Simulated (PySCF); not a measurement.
Species: C3H10FSi2 (doublet state).
Cartesian coordinates in Å at the GFN2-xTB level; atoms count from 1:
```xyz
16
C3H10FSi2 angstrom
F     -2.097   -1.303   -1.054
C     -0.752   -1.073   -0.877
C     -0.482   -0.537    0.515
Si    -1.553    1.063    0.822
C      0.912   -0.181    0.749
Si     2.150    0.293   -0.537
H     -0.448   -0.360   -1.648
H     -0.248   -2.031   -1.046
H     -0.834   -1.271    1.248
H     -1.114    2.061   -0.152
H     -1.271    1.486    2.193
H     -2.965    0.731    0.659
H      1.196   -0.136    1.791
H      1.721    1.464   -1.322
H      3.405    0.604    0.146
H      2.372   -0.799   -1.499
```

The hyperfine couplings belong to this conformer and change with its torsions.

As a line formula: `FC[C@H]([SiH3])[CH][SiH3]` [radical].

Method used: UKS B3LYP, pcH-1 on C F H Si, non-relativistic, mean-field spin-orbit, GIAO (PySCF). Isolated species at its GFN2-xTB geometry (one conformer only). Couplings are sensitive to structure, and on GFN2-xTB geometries they can be far from those on DFT ones. Stability of the SCF solution: not tested.

(1) Where do the isotropic ENDOR lines of F1, H9, H13, H14/H15/H16, H10/H11/H12 and H8 fall at 3343.4 mT, to first order?

(2) Which pairs are centred on the nuclear Larmor frequency, and which on half the coupling?

## Answers

(1) ν± = |νn ± a/2|, one line for each electron-spin manifold; νn = |g_N| × 7.62259 MHz/T × B.

```json
{"nuclei": "F1", "isotope": "19F", "g_N": "5.2577", "νn (MHz)": "134.00", "a_iso (MHz)": "-5.62", "lower line (MHz)": "131.19", "upper line (MHz)": "136.80"}
{"nuclei": "H9", "isotope": "1H", "g_N": "5.5857", "νn (MHz)": "142.35", "a_iso (MHz)": "66.38", "lower line (MHz)": "109.16", "upper line (MHz)": "175.54"}
{"nuclei": "H13", "isotope": "1H", "g_N": "5.5857", "νn (MHz)": "142.35", "a_iso (MHz)": "-52.94", "lower line (MHz)": "115.88", "upper line (MHz)": "168.82"}
{"nuclei": "H14/H15/H16", "isotope": "1H", "g_N": "5.5857", "νn (MHz)": "142.35", "a_iso (MHz)": "43.87", "lower line (MHz)": "120.42", "upper line (MHz)": "164.29"}
{"nuclei": "H10/H11/H12", "isotope": "1H", "g_N": "5.5857", "νn (MHz)": "142.35", "a_iso (MHz)": "10.29", "lower line (MHz)": "137.21", "upper line (MHz)": "147.50"}
{"nuclei": "H8", "isotope": "1H", "g_N": "5.5857", "νn (MHz)": "142.35", "a_iso (MHz)": "2.99", "lower line (MHz)": "140.86", "upper line (MHz)": "143.85"}
```

(2) Centred on νn, since |a| < 2νn: F1, H9, H13, H14/H15/H16, H10/H11/H12 and H8. No pair has |a| > 2νn.

Class means assume fast exchange of nuclei equivalent by connectivity; if that motion is slow, each nucleus keeps its own coupling. The three 1H nuclei of mean +43.9 MHz run from -1.7 to 70.9 MHz in the frozen geometry. The three 1H nuclei of mean +10.3 MHz run from -3.8 to 38.4 MHz in the frozen geometry.

The Mulliken spin populations are largest on C5 (+0.93) and Si4 (+0.07). No atom but C5 exceeds +0.15. The angles at C5 add up to 359.9°, so it is planar; its axial dipolar tensor and the negative coupling of its proton fit spin in a p orbital normal to that plane.

Run time: the PySCF run behind this (16 atoms in its input) took 81 s of wall time on one thread of Arm Neoverse V2, with a peak memory of 0.96 GiB. The host was shared with other jobs, which can slow a run.
